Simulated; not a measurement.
Family: sandwiches with metal-metal bonds or inorganic rings. Isolated molecules, 0 K electronic values unless said otherwise. Each species was relaxed from one start; no search for lower structures was made at this level. Multiplicities of some members were assumed. In the def2 sets, heavy atoms carry core potentials.

The HOMO–LUMO gap from two functionals at the same geometries (PBE-D3(BJ)/def2-SVP), both: PBE-D3(BJ)/def2-SVPD and B3LYP-D3(BJ)/def2-SVPD. B3LYP has the VWN-RPA correlation part, as in Gaussian.

| species | PBE-D3(BJ)/def2-SVPD (eV) |
|---|---|
| Mg2Cp2 | 3.79 |
| Fe(P5)2 | 1.60 |
| dilithium stannole Li2[C4H4Sn] | 2.92 |
| dilithium silole Li2[C4H4Si] | 3.16 |

### Question
What does B3LYP-D3(BJ)/def2-SVPD give for each?

### Answer

- Mg2Cp2: 4.90
- Fe(P5)2: 3.05
- dilithium stannole Li2[C4H4Sn]: 3.77
- dilithium silole Li2[C4H4Si]: 4.26
Over these rows, drawn at random from the members with no instability flagged (it was tested for open shells, ions and some series alone), PBE minus B3LYP-D3(BJ): mean -1.12 eV, from -1.44 eV to -0.85 eV.
